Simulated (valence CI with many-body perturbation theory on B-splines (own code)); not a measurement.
Ds39+: key properties

Calculated by configuration interaction combined with many-body perturbation theory (CI+MBPT): three valence electrons over a frozen Dirac-Fock core [Xe] 4f14, radial functions for each j: 7 s, 7 p, 8 d, 6 f, 4 g, 1 h, with the one-electron correlation potential Σ1 (screened to all orders), the two-electron term Σ2, the three-electron term Σ3, Breit, model QED; selected single and double excitations, second order for the rest, scaled by the run's own slope (own B-spline code, finite nucleus).

No measured spectrum was set against this ion. As an estimate, large intervals hold to a few tenths of a per cent, small ones and those within an open d or f shell to about a per cent. Only levels of the ground parity were solved; by the run's estimate the other parity begins above the list, which can be wrong where configurations are misplaced.

Levels are named by their leading jj configuration (3d3/2^4 stands for four electrons in 3d with j = 3/2), which in mixed levels can hold well under half, so a name can repeat and another be missing.

Rates and lifetimes use the calculated energies. Strong lines usually hold to 10 to 20 %, long lifetimes can be off by a factor of two.

(1) What is the ground level?

(2) How well does LS coupling describe the low levels?

(3) Name the longest-lived excited levels whose lifetime is computed, and their main decay.

(4) What is the ionisation energy?

## Answers

(1) (5d3/2^3) J=3/2, composition 42 % 5d3 2D + 40 % 5d3 4F + 12 % 5d3 2P, g = 0.753.

(2) Among the lowest 19 levels the leading LS term, summed over configurations, holds 57 % on average. For single configurations the figures are 57 % in LS and 99 % in jj coupling. Terms mix most in the J = 3/2 level at 35.18 eV, where the leading one holds 38 %.

(3) (5d3/2^2 5d5/2) J=9/2 at 36.95 eV lives 8930 s, mostly by E2 to (5d3/2^2 5d5/2) J=5/2.

(4) 1413.5 eV; NIST lists 1412 ± 4 eV (theoretical).

Time and hardware: the calculation behind this took 60 s on one thread of Arm Neoverse V1. The host was shared, so the time is rough.
